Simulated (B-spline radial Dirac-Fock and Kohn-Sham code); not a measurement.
## Electron momentum distribution of Mc: Compton profiles

System: atomic moscovium, 1s2 2s2 2p6 3s2 3p6 3d10 4s2 4p6 4d10 4f14 5s2 5p6 5d10 5f14 6s2 6p6 6d10 7s2 7p3 (predicted ground configuration).

Level of theory: the impulse approximation on Dirac-Fock densities; a B-spline atomic structure program. pz is in atomic units of momentum; subshell profiles are per electron, for a selection of subshells; open shells are spread over both j values by their weights.

| pz | J total | J 3d5/2 | J 4f5/2 | J 7p3/2 |
| --- | --- | --- | --- | --- |
| 0.4 | 12.16 | 0.0192 | 0.0320 | 0.607 |
| 0.5 | 11.45 | 0.0192 | 0.0320 | 0.432 |
| 0.6 | 10.80 | 0.0192 | 0.0320 | 0.283 |
| 0.8 | 9.803 | 0.0192 | 0.0320 | 0.102 |
| 1 | 9.127 | 0.0192 | 0.0320 | 0.0358 |
| 1.2 | 8.576 | 0.0192 | 0.0320 | 0.0188 |
| 1.4 | 8.037 | 0.0192 | 0.0320 | 0.0166 |
| 1.6 | 7.484 | 0.0192 | 0.0320 | 0.0164 |
| 1.8 | 6.935 | 0.0192 | 0.0320 | 0.0151 |
| 2 | 6.422 | 0.0192 | 0.0320 | 0.0126 |
| 2.5 | 5.403 | 0.0192 | 0.0320 | 0.00603 |
| 3 | 4.754 | 0.0192 | 0.0320 | 0.00246 |
| 4 | 3.930 | 0.0192 | 0.0320 | 0.00132 |
| 5 | 3.186 | 0.0192 | 0.0319 | 0.00110 |
| 7 | 2.062 | 0.0191 | 0.0310 | 0.000261 |
| 10 | 1.356 | 0.0188 | 0.0267 | 0.000156 |
| 15 | 0.7604 | 0.0167 | 0.0149 | 2.97e-05 |
| 20 | 0.4504 | 0.0130 | 0.00643 | 1.96e-05 |
| 30 | 0.1911 | 0.00563 | 0.000957 | 4.83e-06 |
| 40 | 0.09630 | 0.00197 | 0.000152 | 1.49e-06 |
| 60 | 0.03334 | 0.000232 | 6.42e-06 | 1.05e-06 |
| 100 | 0.008782 | 6.70e-06 | < 1e-6 | < 1e-6 |

Q: What is the peak value J(0), and which subshell contributes most to it?

A: J(0) = 13.63. The 7p3/2 subshell gives the largest part, 13 %.

Mean momentum ⟨p⟩ by subshell (a.u.): 1s1/2 190, 2s1/2 66.8, 2p1/2 85.1, 2p3/2 54.1, 3s1/2 30.7, 3p1/2 36.4, 3p3/2 27.4, 3d3/2 32.8, 3d5/2 30.8, 4s1/2 16.4, 4p1/2 18.6, 4p3/2 15.0, 4d3/2 17.0, 4d5/2 16.2, 4f5/2 18.2, 4f7/2 17.8, 5s1/2 8.90, 5p1/2 9.69, 5p3/2 7.98, 5d3/2 8.48, 5d5/2 8.08, 5f5/2 7.92, 5f7/2 7.73, 6s1/2 4.33, 6p1/2 4.51, 6p3/2 3.47, 6d3/2 3.14, 6d5/2 2.90, 7s1/2 1.52, 7p1/2 1.39, 7p3/2 0.875.

Values without a named source are computed, but for edge energies of neutral atoms, which are taken from tables.
